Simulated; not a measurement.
Results of a calculation; reference values are marked as such.
Species: Te III. Configuration: [Kr] 4d10 5s2 5p2.

Code: a radial shooting solver on a logarithmic mesh with Libxc functionals. Model: non-relativistic Kohn-Sham, r2SCAN, spin-polarised, spherical densities, point nucleus; open shells are filled with parallel spins first (spin-orbit coupling, left out, can overturn this in heavy ions); meta-GGA in the generalised Kohn-Sham scheme; relativity is left out, which matters for an element this heavy.

Energy parts (eV):
part                       energy
total                 -179957.941
kinetic                179892.510
electron-nucleus      -426445.777
Hartree                 71243.445
exchange-correlation    -4648.120

Orbitals (lengths in bohr, moments of r in powers of bohr; <r^-3> diverges for s and p1/2; r(max) is where P^2 peaks; r(90%) holds 90 % of the orbital's charge):
\begin{tabular}{lrrrrrr}
orbital & occ. & eigenvalue (eV) & r(max) & r(90%) & <1/r> & <r^-3> \\ \hline
1s up & 1 & -30468.98 & 0.01937 & 0.0520 & 51.46 & - \\
1s down & 1 & -30468.88 & 0.01937 & 0.0520 & 51.46 & - \\
2s up & 1 & -4592.306 & 0.1070 & 0.194 & 11.81 & - \\
2s down & 1 & -4592.299 & 0.1070 & 0.194 & 11.81 & - \\
2p up & 3 & -4306.970 & 0.08375 & 0.174 & 11.80 & 4601 \\
2p down & 3 & -4306.903 & 0.08375 & 0.174 & 11.80 & 4601 \\
3s up & 1 & -933.0748 & 0.3051 & 0.491 & 4.303 & - \\
3s down & 1 & -933.0253 & 0.3051 & 0.491 & 4.303 & - \\
3p up & 3 & -813.4670 & 0.2918 & 0.488 & 4.219 & 857.8 \\
3p down & 3 & -813.3929 & 0.2918 & 0.488 & 4.219 & 857.7 \\
3d up & 5 & -592.2374 & 0.2390 & 0.466 & 4.076 & 138.0 \\
3d down & 5 & -592.1609 & 0.2390 & 0.466 & 4.076 & 138.0 \\
4s up & 1 & -175.5962 & 0.7282 & 1.15 & 1.730 & - \\
4s down & 1 & -175.4298 & 0.7285 & 1.15 & 1.729 & - \\
4p up & 3 & -134.0652 & 0.7499 & 1.22 & 1.626 & 160.4 \\
4p down & 3 & -133.9038 & 0.7503 & 1.22 & 1.625 & 160.1 \\
4d up & 5 & -64.0219 & 0.8069 & 1.47 & 1.376 & 19.33 \\
4d down & 5 & -63.7608 & 0.8071 & 1.46 & 1.380 & 19.43 \\
5s up & 1 & -32.6994 & 1.840 & 2.98 & 0.6213 & - \\
5s down & 1 & -30.2400 & 1.822 & 2.96 & 0.6308 & - \\
5p up & 2 & -23.3312 & 2.073 & 3.40 & 0.5413 & 17.79 \\
5p down & 0 & -20.6969 & 2.059 & 3.36 & 0.5497 & 18.64 \\
\end{tabular}

The highest occupied level is 5p up at -23.331 eV. The density falls to 0.001 e/bohr^3 at r = 3.95 bohr. The electron density at the nucleus is 9.915e+04 e/bohr^3. Virial ratio -V/T = 2.00036. The spin density at the nucleus is -0.927 e/bohr^3 (1s -0.197, 2s 0.064, 3s 0.104, 4s 0.389, 5s -1.287). Spin moment in Bohr magnetons: 2. For comparison, the ionisation energy in NIST's Atomic Spectra Database is 27.84 eV (measured). In exact Kohn-Sham theory the highest level is minus the ionisation energy, but local and semilocal functionals leave it too shallow, through self-interaction and a potential that decays too fast; potentials with the right tail come closer. Summed over all electrons, <r^2> = 41.05 bohr^2, which gives a Langevin (diamagnetic) susceptibility term of -32.5 x 10^-6 cm^3/mol.

Time and hardware: the run behind this took 0.23 s of wall time on one thread (processor not recorded).
